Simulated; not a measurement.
Results of a calculation; reference values are marked as such.
Ts3+, 114 electrons, occupied as [Rn] 5f14 6d10 7s2 7p(1/2: 2, 3/2: 0) (not the ground configuration). Code: a radial shooting solver on a logarithmic mesh with Libxc functionals. Model: Dirac Kohn-Sham, PBE, spin-unpolarised, spherical densities, finite nucleus; Fermi nuclear charge, rms radius 6.13 fm (estimated from 0.836 A^(1/3) + 0.57 fm).

X-ray form factor f0, the Fourier transform of the density (f0(0) = 114):

sin(theta)/lambda (1/angstrom),f0 (electrons)
0.05,112.913
0.1,109.867
0.15,105.407
0.2,100.186
0.25,94.767
0.3,89.521
0.4,80.156
0.5,72.348
0.6,65.761
0.8,55.185
1,47.209
1.25,39.932
1.5,34.635
2,26.857

Run time: the calculation behind this took 0.27 s (wall time) on one thread (processor not recorded).
